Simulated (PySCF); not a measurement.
Spectra and structures to be paired. Computed with PySCF, TDDFT CAM-B3LYP/def2-SVPD, vertical, gas phase, core orbitals frozen in the response. Geometries: PBE0-D3(BJ)/def2-SVP; one conformer of each isolated species. Triplets are in the Tamm–Dancoff approximation. Relativistic effects are left out although some hold elements past zinc.

A. `C[S](C)->[Ga]([Cl])([Cl])[Cl]` (Ga(SMe2)Cl3)
B. `CN(C)(C)->B(F)(F)F` (B(NMe3)F3)
C. `[Na][Br]` (sodium bromide)

Lowest singlet levels (six at most, fewer where fewer were computed) with oscillator strengths:

1. 9.09 eV (f 0.054); 10.09 eV (f 0.000); 10.12 eV (f 0.011 summed over 2 states); 10.28 eV (f 0.174); 10.39 eV (f 0.025 summed over 2 states); 10.43 eV (f 0.056); T1 8.87 eV
2. 3.75 eV (f 0.034 summed over 2 states); 4.47 eV (f 0.126); 5.61 eV (f 0.000 summed over 2 states); 5.64 eV (f 0.000); 5.83 eV (f 0.085); 6.02 eV (f 0.108 summed over 2 states) [of 10 roots; the last level is left out, as the window may have cut its degenerate partner]; T1 3.66 eV
3. 6.66 eV (f 0.000); 6.80 eV (f 0.140); 6.86 eV (f 0.005); 6.98 eV (f 0.101); 6.99 eV (f 0.013); 7.09 eV (f 0.062); T1 6.13 eV

Question: Match each spectrum to its molecule.

Answer: 1 = B, 2 = C, 3 = A.
- A: S1 at 6.66 eV, HOMO-1→LUMO (85%); Löwdin shares by element: HOMO sulfur 38%, chlorine 34% or more, gallium 7% (atoms not listed hold the other 22%); LUMO chlorine 44%, gallium 31% (atoms not listed hold the other 25%); HOMO -9.89 and LUMO -0.14 eV.
- B: S1 at 9.09 eV, HOMO→LUMO (95%); Löwdin shares by element: HOMO nitrogen 34%, fluorine 18% or more, boron 9% (atoms not listed hold the other 39%); LUMO carbon 36%, hydrogen 10% or more (atoms not listed hold the other 54%); HOMO -10.96 and LUMO 0.92 eV; point group C3v, 1 of its 8 listed states under f = 0.0005.
- C: S1 at 3.75 eV, HOMO-1/HOMO→LUMO (≥95%); Löwdin shares by element: HOMO (one of a set within 0.03 eV) bromine 95%, sodium 5%; LUMO sodium 92%, bromine 8%; HOMO -7.57 and LUMO -1.31 eV; point group C∞v, 3 of its 9 listed states under f = 0.0005.

A slash joins orbitals within 0.01 eV of each other, whose weights are summed (≥ marks a lower bound).


Cost: 3 timed runs behind this (TDDFT CAM-B3LYP/def2-SVPD; inputs of 2 to 17 atoms) took 4.7 s to 4.2 min of wall time each, on one thread of Arm Neoverse V2 or Intel Xeon at 2.5 GHz (where recorded). Some hosts were shared, so the times are rough.
